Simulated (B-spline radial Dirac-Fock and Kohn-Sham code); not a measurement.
## X-ray form factors of fermium in several charge states

Level of theory: configuration-average Dirac-Fock orbitals; a B-spline atomic structure program.

Configurations: Fm²⁷⁺ [Xe] 4f14 5d5; Fm²⁸⁺ [Xe] 4f14 5d4; Fm³⁰⁺ [Xe] 4f14 5d2; Fm³¹⁺ [Xe] 4f14 5d1; Fm³⁵⁺ [Kr] 4d10 4f14 5s2 5p3; Fm³⁷⁺ [Kr] 4d10 4f14 5s2 5p1. The first column is f₀ of Fm²⁷⁺, the others are differences from it.

```
s (Å⁻¹)   Fm²⁷⁺  Δ Fm²⁸⁺  Δ Fm³⁰⁺  Δ Fm³¹⁺  Δ Fm³⁵⁺  Δ Fm³⁷⁺
      0  73.000   -1.000   -3.000   -4.000   -8.000  -10.000
   0.05  72.830   -0.990   -2.970   -3.961   -7.929   -9.915
    0.1  72.325   -0.960   -2.882   -3.845   -7.719   -9.662
   0.15  71.499   -0.911   -2.741   -3.659   -7.379   -9.253
    0.2  70.374   -0.847   -2.552   -3.410   -6.924   -8.703
   0.25  68.979   -0.769   -2.323   -3.109   -6.371   -8.035
    0.3  67.349   -0.681   -2.066   -2.770   -5.742   -7.273
   0.35  65.523   -0.588   -1.791   -2.405   -5.062   -6.446
    0.4  63.543   -0.492   -1.507   -2.030   -4.354   -5.582
   0.45  61.448   -0.397   -1.226   -1.658   -3.643   -4.710
    0.5  59.281   -0.307   -0.958   -1.300   -2.950   -3.855
    0.6  54.872   -0.150   -0.485   -0.669   -1.691   -2.287
    0.7  50.564   -0.034   -0.129   -0.191   -0.690   -1.016
    0.8  46.529   +0.038   +0.096   +0.116   +0.008   -0.107
    0.9  42.856   +0.070   +0.203   +0.265   +0.408   +0.441
      1  39.570   +0.072   +0.218   +0.291   +0.559   +0.678
    1.1  36.650   +0.056   +0.174   +0.237   +0.531   +0.682
    1.2  34.050   +0.031   +0.102   +0.142   +0.393   +0.538
    1.4  29.611   -0.015   -0.039   -0.048   +0.029   +0.097
    1.6  25.924   -0.037   -0.111   -0.147   -0.226   -0.247
```

Values without a named source are computed, but for edge energies of neutral atoms, which are taken from tables.
